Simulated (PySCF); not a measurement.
Several molecules and their computed UV-vis stick spectra, shuffled. Theory: TDDFT CAM-B3LYP/def2-SVPD, vertical, gas phase, core orbitals frozen in the response (PySCF). Geometries: PBE0-D3(BJ)/def2-SVP; one conformer of each isolated species. Triplets are in the Tamm–Dancoff approximation. Atoms past krypton carry core potentials; spin–orbit coupling is left out.

A. `Sc1ccco1`
B. `C1=CC(SC1)=O`
C. `[O+]#[C-]->[Mo](<-[PH3])(<-[C-]#[O+])(<-[C-]#[O+])(<-[C-]#[O+])<-[C-]#[O+]`
D. `[SiH3]PBN([SiH3])[SiH3]`
E. `C[CH2][Al]([Cl])[CH2]C`

Lowest singlet levels (six at most, fewer where fewer were computed) with oscillator strengths:

1. 338 nm (f 0.000); 333 nm (f 0.008 summed over 2 states); 327 nm (f 0.000); 317 nm (f 0.000); 306 nm (f 0.000); 296 nm (f 0.020); T1 3.38 eV
2. 250 nm (f 0.002); 221 nm (f 0.298); 217 nm (f 0.020); 201 nm (f 0.007); 187 nm (f 0.034); 187 nm (f 0.006); T1 3.74 eV
3. 285 nm (f 0.000); 246 nm (f 0.044); 213 nm (f 0.000); 199 nm (f 0.175); 179 nm (f 0.028); 177 nm (f 0.035); T1 3.94 eV
4. 229 nm (f 0.000); 200 nm (f 0.099); 180 nm (f 0.007); 173 nm (f 0.002); 171 nm (f 0.048); 168 nm (f 0.003); T1 5.14 eV
5. 241 nm (f 0.043); 206 nm (f 0.009); 198 nm (f 0.163); 188 nm (f 0.110); 185 nm (f 0.004); 180 nm (f 0.004); T1 4.53 eV

Question: Which spectrum belongs to which structure?

Answer: 1 = C, 2 = A, 3 = B, 4 = E, 5 = D.
- A: S1 at 4.96 eV, HOMO→LUMO (66%), HOMO→LUMO+2 (16%), HOMO→LUMO+3 (9%); Löwdin shares by element: HOMO carbon 51% or more, sulfur 30% (atoms not listed hold the other 19%); LUMO sulfur 52%, hydrogen 19% or more, oxygen 8%, carbon 6% or more (atoms not listed hold the other 15%); HOMO -7.32 and LUMO 0.97 eV; point group Cs.
- B: S1 at 4.35 eV, HOMO-1→LUMO (93%); Löwdin shares by element: HOMO sulfur 64%, carbon 19% or more, oxygen 11%; LUMO carbon 64% or more, oxygen 17% (atoms not listed hold the other 19%); HOMO -8.75 and LUMO -0.59 eV; point group Cs, 2 of its 6 listed states under f = 0.0005.
- C: S1 at 3.67 eV, HOMO-2→LUMO (80%); for S1 the Löwdin share of molybdenum is 52% in HOMO-2 and at most 10% in LUMO; HOMO -7.81 and LUMO -0.79 eV.
- D: S1 at 5.15 eV, HOMO→LUMO (89%); Löwdin shares by element: HOMO phosphorus 56%, boron 12%, silicon 8% or more, nitrogen 7% (atoms not listed hold the other 16%); LUMO boron 32%, phosphorus 16%, silicon 14% or more, nitrogen 13% (atoms not listed hold the other 25%); HOMO -8.29 and LUMO 0.17 eV.
- E: S1 at 5.41 eV, HOMO→LUMO+1 (55%), HOMO→LUMO (42%); Löwdin shares by element: HOMO carbon 52% or more, aluminium 16% (atoms not listed hold the other 31%); LUMO aluminium 53%, carbon 15% or more, chlorine 11% (atoms not listed hold the other 22%); HOMO -8.74 and LUMO 0.22 eV.

Run times: 5 timed runs behind this (TDDFT CAM-B3LYP/def2-SVPD; inputs of 10 to 17 atoms) needed 26 s to 20 min of wall time each (median 87 s), on one thread of various AMD EPYC and Arm Neoverse processors (where recorded). Some hosts were shared with other jobs, which can slow a run.
